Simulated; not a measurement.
Reactions of CH4BNSi (`B[SiH2]C#N`).

Isolated molecules relaxed with PBE0-D4/def2-TZVP; ΔE leaves out vibrations. CCSD(T)/CBS adds triple-zeta CCSD(T) − MP2 to the extrapolated MP2 energy (def2 sets, frozen cores). This one scheme is used for every species. Functionals use def2-TZVPP. For Ge outer-core shells are correlated without core-valence functions, which leaves a few kJ/mol of doubt a bond. Scalar relativity is left out up to krypton. One conformer a species, not always the lowest.

```tsv
reaction	B2PLYP (eV)	PBE0-D4 (eV)	MP2/CBS(def2) (eV)	CCSD(T)/CBS(def2) (eV)
`B[SiH2]C#N` + `N[SiH2]OP` → `N#C[SiH2]P` + `BO[SiH2]N`	-2.00	-2.01	-2.05	-1.98
`B[SiH2]C#N` + `N#COC(O)O` → `BOC(O)O` + `N#C[SiH2]C#N`	-2.77	-2.51	-2.92	-2.82
`B[SiH2]C#N` + `C[CH2][GeH2][SiH3]` → `[BH2][GeH2][SiH3]` + `CC[SiH2]C#N`	-0.35	-0.35	-0.38	-0.35
`B[SiH2]C#N` + `C=N` → `B[SiH2]N=C` + `C#N`	0.10	0.12	0.08	0.11
`B[SiH2]C#N` + `CC(=N)O` → `B[SiH2]C(=N)O` + `CC#N`	0.58	0.53	0.62	0.60
`B[SiH2]C#N` + `OC(F)CF` → `B[SiH2]C(O)F` + `N#CCF`	0.87	0.81	0.92	0.91
```

Largest T1 diagnostic: 0.014, for `B[SiH2]C(=N)O`.

Wall times of runs on species here: PBE0-D4/def2-TZVP vibrational analysis (16 runs), 3.6 s to 3.1 min each. They ran on 2 to 4 threads of various AMD EPYC, Arm Neoverse and Intel Xeon processors (where recorded). Some shared hosts; development build.
